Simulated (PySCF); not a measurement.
The group X on SiH2Cl-X is varied. Gas-phase values, no solvent. One relaxed conformer stands for each flexible species; it need not be the lowest. Strings in code marks are SMILES.

The numbers are results of PBE-D3(BJ)/def2-TZVP // PBE0-D4/def2-TZVP in PySCF 2.14.0, not measurements. All candidates: neutral, multiplicity 1. Excitations are Tamm–Dancoff values on a coarser integration grid. The basis has no diffuse functions, so Rydberg states are missing or too high.

S1 excitation (TDA): 6.77 eV
HOMO: -7.09 eV
HOMO–LUMO gap: 6.64 eV

**Question.** Which member has these values?
A) `Cl[SiH2]Br`
B) `CC(=O)[SiH2]Cl` (O–C–Si–Cl torsion 180°)
C) `CS[SiH2]Cl` (C–S–Si–Cl torsion 64°)
D) `Cl[SiH2]C1CC1` (Cl–Si–C–C torsion 83°)

**Answer.** D, `Cl[SiH2]C1CC1` (Cl–Si–C–C torsion 83°). The others give `CC(=O)[SiH2]Cl` (O–C–Si–Cl torsion 180°): 3.46 eV, -5.77 eV, 3.15 eV; `Cl[SiH2]Br`: 6.32 eV, -7.41 eV, 6.17 eV; `CS[SiH2]Cl` (C–S–Si–Cl torsion 64°): 5.29 eV, -6.11 eV, 5.11 eV
